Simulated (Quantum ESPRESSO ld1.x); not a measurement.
Results of a calculation; reference values are marked as such.
Species: Ra II. Configuration: [Rn] 7s1. Level of theory: scalar-relativistic Kohn-Sham, Engel-Vosko exchange with Perdew-Wang LDA correlation, spin-unpolarised, spherical densities, point nucleus (ld1.x of Quantum ESPRESSO 7.5).

Normalised radial functions P(r) = r R(r), r in bohr:

```
   r/bohr * 5d (the largest magnitude, 1.16, reaches the edge; | marks zero)
 0.002847                             *
 0.003921                             *
   0.0054                             *
 0.007496                             *
  0.01032                             *
  0.01422                             *
  0.01958                             |*
  0.02696                             | *
  0.03713                             |   *
  0.05154                             |     *
  0.07098                             |        *
  0.09775                             |         *
   0.1346                             |     *
   0.1854                         *   |
   0.2573                *            |
   0.3544                 *           |
   0.4881                             |  *
   0.6721                             |                    *
   0.9256                             |                          *
    1.285                             |                  *
    1.769                             |       *
    2.437                             | *
    3.356                             *
    4.621                             *
    6.415                             *
    8.834                             *
    12.17                             *
```

5d: eigenvalue -75.129 eV, 2 radial nodes at r = 0.166, 0.461 bohr, <r> = 0.995 bohr, 90 % of the charge inside 1.46 bohr.

The calculation behind this took 1.2 s of wall time on one thread (processor not recorded).
